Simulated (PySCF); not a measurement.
An unknown shows these calculated signals:

¹H NMR (600 MHz, computed): δ 8.23 (s, 1H), 4.73 (s, 2H), 3.17 (s, 3H), 2.95 (s, 3H).

¹³C{¹H} NMR (computed): δ 167.9 (C), 166.5 (CH), 65.0 (CH2), 36.0 (CH3), 35.3 (CH3).

Method: PBE0/pcSseg-1 with gauge-including orbitals, GFN2-xTB geometry, in PySCF (gas phase, non-relativistic, a single conformation, one averaged value for each set of equivalent atoms).

Scale: ¹H (31.72 ppm), ¹³C (186.93 ppm) vs TMS (reference shieldings calculated alike).

Question: Which of these does the molecule contain: a heteroaromatic ring, an amide, a benzene ring, an NH or NH2 group, an ester, an N-methyl group?

Answer: 
- A heteroaromatic ring: no.
- An amide: yes (δC 167.9).
- A benzene ring: no.
- An NH or NH2 group: no.
- An ester: yes (δC 166.5; δH 8.23 (s)).
- An N-methyl group: yes (δC 36.0; δH 3.17 (s)).

The data belong to SMILES CN(C)C(=O)COC=O, C₅H₉NO₃; they needn't prove each group on their own.

Carbon signals by region: 2 in the far downfield region (above 160 ppm), 1 at 50–100 ppm, 2 below 50 ppm. Above 160 ppm: 167.9, amide carbonyl carbon, 166.5, ester carbonyl carbon.

The two substituents on the amide-type nitrogen aren't averaged: C–N rotation is slow on the NMR time scale. Shifts are as computed. Against solution values, carbons near 30 ppm lie about +3 ppm off and those near 130 ppm about +5 ppm. Of 1313 compounds with measured shifts, 239 miss one by over three times the rms of a fit or turn the order of signals round; such compounds aren't used in these exercises. No couplings were computed; multiplicities are counted from neighbouring protons, with m where these are inequivalent, close in shift, in a saturated or five-membered ring or joined by F or P, and br s for small geminal =CH2 splittings.

The PBE0/pcSseg-1 NMR shielding run behind this (18 atoms in its input) took 45 s on one thread of Intel Xeon Platinum 8488C, with a peak memory of 0.86 GiB. The host was shared, so the time is rough.
